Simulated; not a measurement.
Start from `CN[SiH](O)Br` and change one atom or group to get `NC[SiH](O)Br`.

PBE0-D4/def2-TZVP geometries, multiplicity 1. Each molecule was computed in one conformer, which needn't be the lowest.

Scalar relativity is left out up to krypton.

```
                                        property  `CN[SiH](O)Br`
         HOMO–LUMO gap (ωB97M-V/def2-TZVPP) / eV           11.72
  size of the dipole moment (PBE/def2-TZVPP) / D            3.28
           HOMO energy (ωB97M-V/def2-TZVPP) / eV           -9.62
size of the dipole moment (B3LYP/def2-TZVPP) / D            3.35
               LUMO energy (PBE/def2-TZVPP) / eV           -0.31
               HOMO energy (PBE/def2-TZVPP) / eV           -5.95
```

(1) Give the same properties after the change, and the shifts. (Estimate.)

Results:

(1) The calculation gave: 
| property | `NC[SiH](O)Br` | shift |
| --- | --- | --- |
| HOMO–LUMO gap (ωB97M-V/def2-TZVPP) / eV | 10.87 | -0.85 |
| size of the dipole moment (PBE/def2-TZVPP) / D | 1.43 | -1.85 |
| HOMO energy (ωB97M-V/def2-TZVPP) / eV | -9.09 | 0.53 |
| size of the dipole moment (B3LYP/def2-TZVPP) / D | 1.55 | -1.80 |
| LUMO energy (PBE/def2-TZVPP) / eV | -0.63 | -0.32 |
| HOMO energy (PBE/def2-TZVPP) / eV | -5.38 | 0.57 |

With PBE0 the HOMO rises by 0.54 eV and the LUMO falls by 0.35 eV, so the gap narrows by about 0.89 eV. PBE moves the HOMO by 0.57 eV and ωB97M-V by 0.53 eV. Dipoles are sizes alone; their direction can turn.

B3LYP here is the variant with VWN-RPA as its local correlation; programs differ in this.

Spin–orbit coupling is left out; it splits and shifts lone-pair levels of the heavy atoms by tenths of an eV.

Positive LUMOs are unbound, so they and the gaps depend on the basis.

Wall times of runs on species here (11 atoms): PBE0-D4/def2-TZVPP single point (2 runs), 6.5 s each on 2 threads; PBE0-D4/def2-TZVP relaxation (2 runs), 15 to 20 s each on one NVIDIA H100 GPU, with 2 threads; wB97M-V/def2-TZVPP single point (2 runs), 20 to 21 s each on 2 threads. The processor was AMD EPYC 7R13. The hosts and some GPUs were shared, so the times are rough. The program was a development build.
